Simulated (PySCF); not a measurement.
**Correlation energy of Bk (berkelium, neutral)**

[Rn] 5f9 7s2, one real determinant. Calculation: PySCF 2.14, in cc-pVDZ-X2C; the spin-free X2C one-electron Hamiltonian (Gaussian nucleus). Frozen: [Xe] 4f14 5d10; 19 electrons correlated.

| level | correlation energy (mhartree) |
| --- | --- |
| CCSD | -594.52 |
| (T) | -22.47 |
| CCSD(T) | -616.99 |

Diagnostics: T1 = 0.020, D1 = 0.0788, largest double amplitude 0.068.

Q: Is a single reference adequate?

A: Yes, within this model without spin-orbit coupling: T1 lies below 0.03 and no double amplitude reaches 0.07.

The reference is one real determinant that mixes LS terms of this configuration.
